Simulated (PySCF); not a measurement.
# A survey of $^{17}$O NMR shifts

Calculated, not measured (PySCF): shielding tensors at PBE0/pcSseg-1 (GIAO), geometry: GFN2-xTB. Non-relativistic Hamiltonian, averaged over atoms made equivalent by symmetry, fast rotation or ring inversion, in vacuum, a single conformation.

Shieldings were converted by a linear fit to measured shifts: $^{17}$O (scatter 10.7 ppm rms, 12.2 ppm with the 3 outliers that the fit left out vs liquid water, solution or neat liquid). A few per cent of atoms miss by over 2 rms, more outside the fitted compound classes.

**Question.** Give the $^{17}$O shifts of `CS(=O)(=O)O/C=C(/F)C=O`, `O=S(=O)(Cl)c1sccc1Cl`, `CO[C@@H]1OC[C@@H]1C(Cl)(Cl)Cl`, `O=S(=O)(Cl)c1ccc(Cl)s1`, `CSc1ccc(SC(F)(F)F)o1`, `C=CC(=O)OC(F)F`, `CC(=O)C#CC(F)=C(F)F`.

**Answer.** 
| compound | environment | δ (ppm) |
| --- | --- | --- |
| [CH3:1][S:2](=[O:3])(=[O:4])[O:5]/[CH:6]=[C:7](/[F:8])[CH:9]=[O:10] | O10: aldehyde oxygen | 583.5 |
| [CH3:1][S:2](=[O:3])(=[O:4])[O:5]/[CH:6]=[C:7](/[F:8])[CH:9]=[O:10] | O5: oxygen bonded to C, S | 201.5 |
| [CH3:1][S:2](=[O:3])(=[O:4])[O:5]/[CH:6]=[C:7](/[F:8])[CH:9]=[O:10] | O3/4: S=O oxygen (×2) | 187.4 |
| O=S(=O)(Cl)c1sccc1Cl | S=O oxygen (×2) | 239.0 |
| [CH3:1][O:2][C@@H:3]1[O:4][CH2:5][C@@H:6]1[C:7]([Cl:8])([Cl:9])[Cl:10] | O2: ether oxygen | 31.4 |
| [CH3:1][O:2][C@@H:3]1[O:4][CH2:5][C@@H:6]1[C:7]([Cl:8])([Cl:9])[Cl:10] | O4: ether oxygen | 26.8 |
| O=S(=O)(Cl)c1ccc(Cl)s1 | S=O oxygen (×2) | 235.6 |
| CSc1ccc(SC(F)(F)F)o1 | aromatic ring oxygen | 251.5 |
| [CH2:1]=[CH:2][C:3](=[O:4])[O:5][CH:6]([F:7])[F:8] | O4: ester carbonyl oxygen | 331.2 |
| [CH2:1]=[CH:2][C:3](=[O:4])[O:5][CH:6]([F:7])[F:8] | O5: ester alkoxy oxygen | 196.0 |
| CC(=O)C#CC(F)=C(F)F | ketone oxygen | 588.6 |

Cost: 7 timed runs behind this (PBE0/pcSseg-1 NMR shielding; inputs of 12 to 17 atoms) needed 21 s to 1.7 min of wall time each (median 56 s), on one thread of various Arm Neoverse and Intel Xeon processors (where recorded). Some hosts were shared with other jobs, which can slow a run.
